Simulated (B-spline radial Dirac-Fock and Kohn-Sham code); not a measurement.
# Core-level shifts of lawrencium with charge state

The computed values come from a radial finite-basis atomic code: Dirac-Fock (average of configuration) total-energy differences with a finite nucleus, the Breit interaction including its frequency dependence, and self-energy and vacuum-polarisation corrections. Each ion is free and in its tabulated ground configuration. Electron correlation is not included.

Reference: Lr⁷¹⁺, [Ar] 3d10 4s2 4p2, with 1s 157871.5 eV, 3s 12503.0 eV, 3p1/2 12072.7 eV, 3p3/2 10384.2 eV, 4s 6112.8 eV, Kα1 (K-L3) 130699.4 eV, Kβ1 (K-M3) 147487.3 eV, Lα1 (L3-M5) 17729.9 eV. Shifts from it, in eV (a dash: the subshell is empty, belongs to an open shell averaged over j, or its hole state is left out as unreliable):

```
  ion      configuration      1s      3s   3p1/2   3p3/2      4s     Kα1      Kβ1     Lα1
Lr⁷²⁺  [Ar] 3d10 4s2 4p1  +150.4  +116.0  +116.8  +113.4   +87.0  +18.07   +36.96  +15.49
Lr⁷³⁺      [Ar] 3d10 4s2  +302.0  +232.8  +234.4  +227.5  +174.4  +36.44   +74.50  +31.20
Lr⁷⁴⁺      [Ar] 3d10 4s1  +454.2       –  +357.2  +346.5  +275.4  +50.79  +107.71  +46.98
Lr⁷⁵⁺          [Ar] 3d10  +614.4  +469.0  +480.7  +466.1       –  +72.30  +148.35  +62.97
```

Over this range K (1s) moves by +614.4 eV and Kα1 by +72.3 eV: a line is a difference of two levels that shift in the same direction.
